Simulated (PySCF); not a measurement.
Br₃In, charge -1, doublet, geometry from GFN2-xTB (such geometries of metal compounds can be far from the true shape) (a state made from the parent by changing its charge; the spin is typed, not shown lowest) (all electrons, no relativity).

Here is a job for PySCF.
```python
from pyscf import gto, scf, dft

mol = gto.M(
    atom='''
In   -0.242139    0.266328    0.544299
Br   -1.919181   -1.622699   -0.424872
Br    0.107088    2.147793   -1.368373
Br    2.151088   -0.897952    1.031226
''',
    basis='3-21g',
    charge=-1,
    spin=1,
    verbose=4,
)

mf = dft.UKS(mol)
mf.xc = 'tpss'
mf.kernel()
mf.analyze()
```

Question: Estimate the <S^2> that TPSS/3-21G (PySCF) returns for this input.

Answer: 0.752

Question: What is the computed HOMO energy (TPSS/3-21G)?

Answer: -0.63 eV

Question: Estimate the nuclear repulsion energy that TPSS/3-21G returns for this input.

Answer: 1449.9713 Eh

These values belong to the state on which the SCF converged, which isn't shown to be the lowest.
